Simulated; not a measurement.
Question: These are the eigenvalues of the occupied orbitals of an atom or ion with whole-number occupations (Ry). Calculated with a radial shooting solver on a logarithmic mesh with Libxc functionals: scalar-relativistic Kohn-Sham, LDA (Slater exchange, Perdew-Wang correlation), spin-unpolarised, spherical densities, finite nucleus; Fermi nuclear charge, rms radius of each element as measured or else 0.836 A^(1/3) + 0.57 fm.

| orbital | eigenvalue |
|---|---|
| 1s | -12789.80 |
| 2s | -2558.244 |
| 2p | -1972.487 |
| 3s | -678.9163 |
| 3p | -521.7222 |
| 3d | -418.4598 |
| 4s | -190.1234 |
| 4p | -139.1617 |
| 4d | -99.85331 |
| 4f | -62.20558 |
| 5s | -47.93072 |
| 5p | -31.11085 |
| 5d | -17.06510 |
| 6s | -8.74458 |
| 6p | -4.48618 |
| 5f | -4.19582 |
| 7s | -1.32184 |
| 6d | -1.26989 |
| 7p | -0.63586 |

Which element is it, and in what charge state? The configuration may be excited.

Answer: Z = 108, hassium, charge +1: Hs+ in [Rn] 5f14 6d4 7s2 7p1. The list shows which subshells hold electrons but not how many an open one holds; the 1s level, -6394.9 hartree, gives Z - s = 113.1 by -(Z - s)^2/2, which with screening and relativity narrows Z to a few neighbours, and the depths of the outer levels then fix element, charge and occupations together.

Time and hardware: the run behind this took 0.14 s (wall time) on one thread (processor not recorded).
